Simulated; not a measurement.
Values are calculated unless marked as measured or tabulated.
Fm14+, 86 electrons, occupied as [Hg] 5f6 (not the ground configuration). Level of theory: scalar-relativistic Kohn-Sham, PBE, spin-polarised, spherical densities, finite nucleus; open shells are filled with parallel spins first (spin-orbit coupling, left out, can overturn this in heavy ions); Fermi nuclear charge, rms radius 5.89 fm (estimated from 0.836 A^(1/3) + 0.57 fm) (a radial shooting solver on a logarithmic mesh with Libxc functionals).

Unscreened Slater integrals over Kohn-Sham orbitals (hartree). They are taken over the spin-up orbitals.

integral,value
"F0(5f,5f)",1.0394
"F2(5f,5f)",0.54088
"F4(5f,5f)",0.36378
"F6(5f,5f)",0.27138
"F0(5f,6s)",0.89542
"G3(5f,6s)",0.24280
"F0(5f,5d)",1.1275
"F2(5f,5d)",0.57683
"F4(5f,5d)",0.38632
"G1(5f,5d)",0.71188
"G3(5f,5d)",0.44903
"G5(5f,5d)",0.32426
"F0(5f,5p)",1.1774
"F2(5f,5p)",0.57498
"G2(5f,5p)",0.50846
"G4(5f,5p)",0.35001
"F0(6s,6s)",0.81711
"F0(6s,5d)",0.94229
"G2(6s,5d)",0.16845
"F0(6s,5p)",0.96694
"G1(6s,5p)",0.099309
"F0(5d,5d)",1.2478
"F2(5d,5d)",0.66353
"F4(5d,5d)",0.45543
"F0(5d,5p)",1.3196
"F2(5d,5p)",0.69516
"G1(5d,5p)",0.87194
"G3(5d,5p)",0.55282
"F0(5p,5p)",1.4100
"F2(5p,5p)",0.76017

Derived for the open shells (J is the average intra-shell exchange parameter used in DFT+U). 5f: F4/F2 = 0.673, F6/F2 = 0.502, J = (286 F2 + 195 F4 + 250 F6)/6435 = 0.04561 hartree.

Cost: the calculation behind this took 0.33 s of wall time on one thread (processor not recorded).
